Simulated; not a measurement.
Input file:

```yaml
crystal:
  periodic: [false, false, false]
  atoms:
    - { symbol: C, position_ang: [-1.4668, 0.2348, 0.693] }
    - { symbol: "N", position_ang: [-0.7444, -0.0905, 1.6466] }
    - { symbol: Si, position_ang: [0.8212, -0.5458, 1.0598] }
    - { symbol: C, position_ang: [1.1113, 0.1497, -0.6563] }
    - { symbol: Si, position_ang: [-0.7782, 0.2881, -1.0589] }
    - { symbol: H, position_ang: [-2.5595, 0.6028, 0.8455] }
    - { symbol: H, position_ang: [1.9138, 0.0114, 1.9797] }
    - { symbol: H, position_ang: [-0.69433, -0.50143, 2.60066] }
    - { symbol: H, position_ang: [1.5737, -0.5156, -1.288] }
    - { symbol: H, position_ang: [1.5311, 1.1169, -0.6193] }
    - { symbol: H, position_ang: [-1.2481, -0.8607, -1.8369] }
    - { symbol: H, position_ang: [-1.0325, 1.5634, -1.7665] }
basis:
  gaussian: { orbitals: STO-3G }
hamiltonian:
  xc: r2scan
relax:
  f_tol: 0.02
  max_steps: 50
output:
  orbitals: {}
```

Command:

```bash
$ dft run input.yaml --threads 1 --pin off --max-ram 2048MiB --backend cpu --events-out ev --progress --plain --runs-dir out
```

Hardware: 1 thread of Intel(R) Xeon(R) 6975P-C (Granite Rapids) (shared host).

Problem. Roughly how long does this run take, and how much memory?

Solution. 27 s, with a peak of 0.21 GiB, for 10 ionic steps.
